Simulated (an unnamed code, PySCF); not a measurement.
Ga2(mu-AsH2)2(H)4 (As₂Ga₂H₈), SMILES [GaH2][AsH2].[AsH2][GaH2] (of the two monomers; the molecule is their bridged dimer), neutral, multiplicity 1.

Coordinates come from a PBE-D3(BJ)/def2-SVP optimisation. The isomer is the one that the SMILES or the coordinates give; other isomers of the formula were not compared.

Vertical ionisation energy (IE) and electron affinity (EA) in eV. Rows of orbital energies are one-electron estimates. Where ΔSCF, EOM or ADC give a negative EA the extra electron is unbound and the value depends on the basis.

```csv
level,IE,EA
"−ε(HOMO), −ε(LUMO), CAM-B3LYP/def2-TZVP (PySCF)",8.26,0.29
"−ε(HOMO), −ε(LUMO), PBE/def2-TZVP (PySCF)",?,?
"ΔSCF, PBE/def2-SVPD (unnamed code), final states of multiplicity 2 and 2",8.39,-0.03
```

What belongs in the gaps? (The exact figures need the calculation; the answer reports its results.)


- −ε(HOMO), −ε(LUMO), PBE/def2-TZVP (PySCF), IE: 6.13
- −ε(HOMO), −ε(LUMO), PBE/def2-TZVP (PySCF), EA: 1.96

What vertical singlet–triplet gap does ΔSCF give with PBE/def2-SVPD (unnamed code)? (The exact figures need the calculation; the answer reports its results.)

4.13 eV (triplet above singlet where positive).
